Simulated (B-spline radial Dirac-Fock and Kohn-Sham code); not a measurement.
**The Sr-like isoelectronic sequence (38 electrons), Z = 88 to 110**

Level of theory: Dirac-Fock ΔSCF + Breit + QED; an atomic code on a B-spline grid. Binding energies in eV, tabulated ground configurations ([Kr] 4d2 throughout). Correlation and solid-state effects are left out.

```tsv
ion	1s	2s	3d5/2	4p1/2	outermost level	NIST ionisation energy
Ra⁵⁰⁺	106542.0	21863.4	5635.8	3252.8	2775.2 (4d)	2806 ± 4
Ac⁵¹⁺	109464.2	22555.3	5822.8	3374.3	2876.0 (4d)	2908 ± 4
Th⁵²⁺	112437.6	23262.1	6012.8	3498.4	2978.5 (4d)	3013 ± 4
Pa⁵³⁺	115477.5	23986.8	6205.9	3625.2	3082.8 (4d)	3119 ± 5
U⁵⁴⁺	118566.6	24726.5	6401.9	3754.8	3189.0 (4d)	3228 ± 5
Np⁵⁵⁺	121729.8	25485.6	6600.9	3887.3	3296.9 (4d)	3338 ± 5
Pu⁵⁶⁺	124941.8	26260.2	6803.0	4022.6	3406.6 (4d)	3449 ± 5
Am⁵⁷⁺	128225.5	27054.4	7008.0	4160.9	3518.1 (4d)	3563 ± 6
Cm⁵⁸⁺	?	?	?	?	?	?
Bk⁵⁹⁺	135000.3	28701.2	7427.0	4446.4	3746.6 (4d)	3797 ± 7
Cf⁶⁰⁺	138486.0	29553.3	7640.9	4593.8	3863.5 (4d)	3915 ± 10
Es⁶¹⁺	142044.6	30426.4	7857.9	4744.4	3982.3 (4d)	4038 ± 12
Fm⁶²⁺	145673.6	31320.2	8077.9	4898.2	4102.9 (4d)	4160 ± 15
Md⁶³⁺	149380.4	32236.4	8300.8	5055.4	4225.3 (4d)	4286 ± 19
No⁶⁴⁺	153164.5	33175.2	8526.8	5215.9	4349.5 (4d)	4413 ± 24
Lr⁶⁵⁺	157022.9	34136.4	8755.7	5380.0	4475.6 (4d)	4540 ± 30
Rf⁶⁶⁺	160968.0	35122.7	8987.6	5547.6	4603.5 (4d)	4670 ± 40
Db⁶⁷⁺	164997.5	36134.0	9222.5	5718.8	4733.2 (4d)	4810 ± 40
Sg⁶⁸⁺	169113.9	37171.2	9460.4	5893.9	4864.8 (4d)	4940 ± 50
Bh⁶⁹⁺	173319.9	38235.1	9701.3	6072.8	4998.2 (4d)	5080 ± 50
Hs⁷⁰⁺	177621.7	39327.6	9945.1	6255.7	5133.4 (4d)	5220 ± 60
Mt⁷¹⁺	182006.2	40446.4	10191.9	6442.6	5270.5 (4d)	5360 ± 60
Ds⁷²⁺	186492.2	41595.5	10441.7	6633.8	5409.5 (4d)	5500 ± 70
```

Question: Fill in the row of Cm⁵⁸⁺.

Answer: 1s 131581.8, 2s 27868.6, 3d5/2 7216.0, 4p1/2 4302.1, outermost 3631.5 (4d), NIST 3679 ± 6 eV.

NIST's values are for the lowest levels; a dash marks a value that is missing or belongs to another shell. Their kind here: theoretical. Where a p, d or f shell is open in either ion the computed value averages over both j values and all terms, while the table refers to the lowest levels; that difference holds spin-orbit splitting (largest in heavy or highly charged ions), term energies where several electrons share open shells, and correlation, and it can reach 10 % or more.
